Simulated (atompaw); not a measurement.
## LDA (PW92) PAW (atompaw) dataset for palladium, scalar-relativistic all-electron reference.

The input file (atompaw 4.2.0.5):

```
Pd 46
LDA-PW scalarrelativistic loggrid 1500 logderivrange -9 5 351
5 5 4 0 0 0
5 0 0
5 1 0
4 2 9
0 0 0
c
c
c
v
v
c
c
v
v
c
v
2
1.90 1.45 1.70 1.25
n
n
y
0.25
n
modrrkj vanderbiltortho sinc
3 1 troulliermartins
1.55
1.75
1.75
1.90
1.70
1.90
PWSCFOUT
UPFDX 0.0125d0 UPFXMIN -7.d0 UPFZMESH 46.d0
END
```

Command:

```bash
atompaw < Pd.input > Pd.log
```

Resulting log (summary file):

```
Completed calculations for Pd (AE)

 Exchange-correlation type: LDA, Perdew-Wang correlation

 Radial integration grid is logarithmic
 r0 =   1.8796965E-04 h =   8.6466038E-03   n =      1500 rmax =   8.0000000E+01

 Scalar relativistic calculation

 AEatom converged in  24 iterations
   nz     =  46.00
   delta  =       2.587494929119E-15

 All Electron Orbital energies:
  n  l      occupancy      energy
  1  0      2.0000000E+00 -1.7747806E+03
  2  0      2.0000000E+00 -2.5990121E+02
  3  0      2.0000000E+00 -4.7508273E+01
  4  0      2.0000000E+00 -7.1137728E+00
  5  0      0.0000000E+00 -8.3594255E-01
  2  1      6.0000000E+00 -2.3325887E+02
  3  1      6.0000000E+00 -3.8750967E+01
  4  1      6.0000000E+00 -4.6034057E+00
  5  1      0.0000000E+00 -4.6888293E-01
  3  2      1.0000000E+01 -2.4796322E+01
  4  2      9.0000000E+00 -1.0941899E+00

 Total energy
   Total                    :   -10081.57594086454810

 ---
 Completed calculations for Pd (SC)

 Exchange-correlation type: LDA, Perdew-Wang correlation

 Radial integration grid is logarithmic
 r0 =   1.8796965E-04 h =   8.6466038E-03   n =      1500 rmax =   8.0000000E+01

 Scalar relativistic calculation

 SCatom converged in   4 iterations
   nz     =  46.00
   delta  =       1.441684396508E-15

 Valence Electron Orbital energies:
  n  l      occupancy      energy
   4  0      2.0000000E+00 -7.1137728E+00
   5  0      0.0000000E+00 -8.3594255E-01
   4  1      6.0000000E+00 -4.6034057E+00
   5  1      0.0000000E+00 -4.6888293E-01
   4  2      9.0000000E+00 -1.0941899E+00

 Total energy
   Total                    :   -10081.57594090275597
   Valence                  :     -501.45080889231036

 PAW parameters:
       lmax =            2
         rc =    1.9090346574215651
        irc =         1068
   rc_shape =    1.4601259717388173
    rc_vloc =    1.7060489413771429
    rc_core =    1.2605020137354161
   Vloc: Norm-conserving Troullier-Martins with l= 3;e=   1.0000E+00
   Projector type: modified RKKJ projectors + Vanderbilt ortho.
   Sinc^2 compensation charge shape zeroed at   1.4601E+00

 Number of basis functions     6
 No.   n  nodes  l      Energy         Cp coeff         Occ
  1    4    3    0   -0.7113773E+01 -0.9189706E+00  0.2000000E+01
  2    5    4    0   -0.8359425E+00 -0.1105840E+02  0.0000000E+00
  3    4    2    1   -0.4603406E+01 -0.1175902E+01  0.6000000E+01
  4    5    3    1   -0.4688829E+00 -0.2437351E+02  0.0000000E+00
  5    4    1    2   -0.1094190E+01 -0.2431704E+01  0.9000000E+01
  6  999    2    2    0.2500000E+00 -0.6227857E-01  0.0000000E+00

 Eigenvalues of overlap operator (in the basis of projectors):
    1        5.34274405E-02
    2        6.80116745E-01
    3        2.79455891E+00
    4        5.69089661E+01
    5        4.45110179E+02
    6        2.59827675E+03

 Orbital leakage outside PAW augmentation regions
   orb  is_core?  %out_of_sphere
   1 0    T          -0.00
   2 0    T           0.00
   3 0    T           0.00
   4 0    F           0.95
   5 0    F          84.61
   2 1    T           0.00
   3 1    T           0.00
   4 1    F           2.74
   5 1    F          94.20
   3 2    T           0.00
   4 2    F          21.15

 Summary of PAW energies
   Total valence energy     :   -501.44531027239077
   Smooth energy            :     64.25887998112192
   One center               :   -565.70419025351271
   Smooth kinetic           :     57.71799574290328
   Vloc energy              :    -29.27740052036063
   Smooth exch-corr         :    -17.26819678468941
   One-center xc            :   -260.22096568592900
```

The run took about 4 s on one core of a shared server CPU.
